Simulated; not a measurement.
`N[SiH2]CS[SiH3]` and `N[SiH2]C[SiH2]Cl` differ in one atom or group.

PBE0-D4/def2-TZVP geometries, multiplicity 1. Each molecule was computed in one conformer, which needn't be the lowest.

```
                                          property  `N[SiH2]CS[SiH3]`
             LUMO energy (ωB97M-V/def2-TZVPP) / eV               1.70
    size of the dipole moment (PBE/def2-TZVPP) / D               0.93
               HOMO–LUMO gap (PBE/def2-TZVPP) / eV               4.94
               LUMO energy (B3LYP/def2-TZVPP) / eV              -0.19
               HOMO energy (B3LYP/def2-TZVPP) / eV              -6.76
size of the dipole moment (ωB97M-V/def2-TZVPP) / D               0.87
```

(1) What does the change do to each property? (An estimate is asked.)

Answers

(1) The calculation gave: 
```
                                          property  `N[SiH2]C[SiH2]Cl`  shift
             LUMO energy (ωB97M-V/def2-TZVPP) / eV                1.89   0.19
    size of the dipole moment (PBE/def2-TZVPP) / D                2.84   1.91
               HOMO–LUMO gap (PBE/def2-TZVPP) / eV                5.53   0.59
               LUMO energy (B3LYP/def2-TZVPP) / eV                0.09   0.28
               HOMO energy (B3LYP/def2-TZVPP) / eV               -7.23  -0.47
size of the dipole moment (ωB97M-V/def2-TZVPP) / D                2.85   1.98
```

With PBE0 the HOMO falls by 0.46 eV and the LUMO rises by 0.32 eV, so the gap widens by about 0.78 eV. PBE moves the HOMO by -0.25 eV and ωB97M-V by -0.62 eV. Dipoles are sizes alone; their direction can turn.

B3LYP here is the variant with VWN-RPA as its local correlation; programs differ in this.

Positive LUMOs are unbound, so they and the gaps depend on the basis.

Wall times of runs on species here (13 to 14 atoms): PBE0-D4/def2-TZVPP single point (2 runs), 1.6 to 6 s each on 2 to 4 threads, plus one NVIDIA H100 GPU for one of the runs; wB97M-V/def2-TZVPP single point (2 runs), 2.6 to 20 s each on 2 to 4 threads, plus one NVIDIA H100 GPU for one of the runs; PBE0-D4/def2-TZVP relaxation (2 runs), 23 to 46 s each on 2 to 4 threads, plus one NVIDIA H100 GPU for one of the runs. They ran on AMD EPYC 7R13 or Arm Neoverse V1. The hosts and some GPUs were shared, so the times are rough. The program was a development build.
